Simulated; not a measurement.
Values are calculated unless marked as measured or tabulated.
Species: Si I. Configuration: [Ne] 3p2 4s2 (not the ground configuration). Level of theory: scalar-relativistic Kohn-Sham, r2SCAN, spin-unpolarised, spherical densities, finite nucleus; meta-GGA in the generalised Kohn-Sham scheme; Fermi nuclear charge, rms radius 3.1224 fm (a radial shooting solver on a logarithmic mesh with Libxc functionals).

X-ray form factor f0, the Fourier transform of the density (f0(0) = 14):

| sin(theta)/lambda (1/angstrom) | f0 (electrons) |
|---|---|
| 0.05 | 12.745 |
| 0.1 | 11.061 |
| 0.15 | 10.177 |
| 0.2 | 9.526 |
| 0.25 | 8.892 |
| 0.3 | 8.298 |
| 0.4 | 7.236 |
| 0.5 | 6.242 |
| 0.6 | 5.300 |
| 0.8 | 3.741 |
| 1 | 2.704 |
| 1.25 | 1.975 |
| 1.5 | 1.605 |
| 2 | 1.264 |

Cost: the run behind this took 0.12 s of wall time on one thread (processor not recorded).
